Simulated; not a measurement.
Reactions of CH$_{4}$AlFS, SMILES `[F][AlH][CH2]S`.

Computed with an electronic-structure code on PBE0-D4/def2-TZVP structures; ΔE is electronic, products minus reactants. CBS: MP2 limit from def2 TZ/QZ plus the TZ coupled-cluster correction, frozen cores. This one scheme is used for every species. Functionals use def2-TZVPP. B3LYP here is the variant with VWN-RPA as its local correlation; programs differ in this. def2 core potentials past Kr. For Sb, Se outer-core shells are correlated without core-valence functions, which leaves a few kJ/mol of doubt a bond. Scalar relativity is left out up to krypton. One conformer a species, not always the lowest. Close contacts that the SMILES don't draw, and that count in the energies: S···Al 2.50 Å in `[CH3][AlH][CH2]S`.

```
                                                                        reaction  PBE0-D4 (eV)  B3LYP-D4 (eV)  CCSD(T)/CBS(def2) (eV)
                           `[F][AlH][CH2]S` + propene → `C=[CH][AlH][F]` + `CCS`         -0.04          -0.06                   -0.08
                           `[F][AlH][CH2]S` + stibine → `[F][AlH][SbH2]` + CH₃SH         -0.72          -0.66                   -0.71
                        `[F][AlH][CH2]S` + silanol → `[F][AlH][O][SiH3]` + CH₃SH         -1.66          -1.78                   -1.76
 `[F][AlH][CH2]S` + `BO[SiH]([SiH3])Cl` → `B[O][AlH][CH2]S` + `F[SiH]([SiH3])Cl`          0.00          -0.02                    0.02
`[F][AlH][CH2]S` + `C[Si@H]1C[C@H]1F` → `[CH3][AlH][CH2]S` + `F[C@H]1C[Si@@H]1F`          0.47           0.53                    0.53
                           `[F][AlH][CH2]S` + `C[SeH]` → `C[Se][AlH][F]` + CH₃SH         -1.26          -1.23                   -1.27
         `[F][AlH][CH2]S` + `O[SiH2]O[SiH2]S` → `O[SiH2][AlH][F]` + `SCO[SiH2]S`          2.11           2.22                    2.32
                          `[F][AlH][CH2]S` + `CBC=O` → `C[BH][AlH][F]` + `O=CCS`          0.33           0.41                    0.40
                     `[F][AlH][CH2]S` + `BC(=C)Cl` → `C=[C](Cl)[AlH][F]` + `BCS`          0.11           0.12                    0.11
               `[F][AlH][CH2]S` + `C[S][Zn][NH2]` → `[NH2][Zn][AlH][F]` + `CSCS`          0.76           0.77                    0.86
```

Largest T1 diagnostic: 0.016, for `CBC=O`.

Wall times of runs on species here (4 to 12 atoms): PBE0-D4/def2-TZVPP single point (29 runs), 0.35 to 7 s each on 2 to 4 threads; B3LYP-D4/def2-TZVPP single point (29 runs), 0.5 to 9 s each on 2 to 4 threads; PBE0-D4/def2-TZVP relaxation (29 runs), 1.9 s to 2.9 min each on 2 to 4 threads; CCSD(T)/def2-TZVPP single point (27 runs), 1.4 s to 8 min each on 2 to 4 threads, plus one NVIDIA H100 GPU for one of the runs; PBE0-D4/def2-TZVP vibrational analysis (25 runs), 3.5 s to 5.7 min each on 2 to 4 threads. They ran on various AMD EPYC, Arm Neoverse and Intel Xeon processors (where recorded). Some hosts and some GPUs were shared with other jobs. The program was a development build.
